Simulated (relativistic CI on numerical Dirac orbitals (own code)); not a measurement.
# Th6+: q coefficients and field-shift factors

Computed by Dirac-Coulomb-Breit CI, separate exchange-only KLI orbitals for each configuration, derivatives by finite differences, unscaled Slater integrals, QED left out (own radial code, finite nucleus).

CI space (outside the closed core [Xe] 4f14 5d10): 6s2 6p4, 6s 6p5, 6s2 6p3 6d, 6s2 6p3 5f, 6p6, 6s2 6p3 6f. Double excitations out of closed p, d and f shells are left out; levels of such configurations are missing from the list, as are those of other unlisted configurations, and high levels can miss mixing partners.

With x = (α/α₀)² − 1 an excitation energy changes as ω = ω₀ + qx; K = 2q/ω₀ is the relative enhancement. Terms are leading LS components, so labels can repeat. The field-shift factor is F = δν/δ⟨r²⟩ for the transition from the lowest level.

Lowest level 6s2 6p4 3P_2.

```tsv
Level	ω₀ (cm⁻¹)	q (cm⁻¹)	K	F (GHz/fm²)
6s2 6p4 1S_0	17113.5	3585	0.419	-6.63
6s2 6p4 3P_1	70829.9	106100	2.99	-47
6s2 6p4 1D_2	79079.0	103900	2.63	-45.6
6s2 6p3 5f 3G_3	125940.6	44250	0.703	-15.6
6s2 6p3 5f 5F_4	130022.6	48430	0.745	-16.2
6s2 6p3 5f 5F_2	132518.7	50030	0.755	-18.1
6s2 6p3 5f 5F_1	134759.8	51400	0.763	-18.6
6s2 6p3 5f 5F_5	136175.7	51570	0.757	-15.5
6s2 6p3 5f 3D_3	137197.4	50790	0.74	-15.3
6s2 6p3 5f 3F_4	147107.1	47740	0.649	-14.8
6s2 6p3 5f 3F_2	152296.8	53290	0.7	-16
6s2 6p4 3P_0	158299.7	209000	2.64	-99.8
6s2 6p3 6d 3F°_2	187217.3	12700	0.136	-8.94
```

At this charge configurations can still be misplaced by up to about 7 % of their energy. Levels and lines within the n = 5 or 6 shells can be off by up to 10 % or somewhat more, and those that change n by about 2 %, since core polarisation is missing. Levels that differ in their count of f electrons can be misplaced by several ten thousand cm⁻¹, since the correlation energy of f electrons is missing or only estimated; rates across such gaps can be off by orders of magnitude.
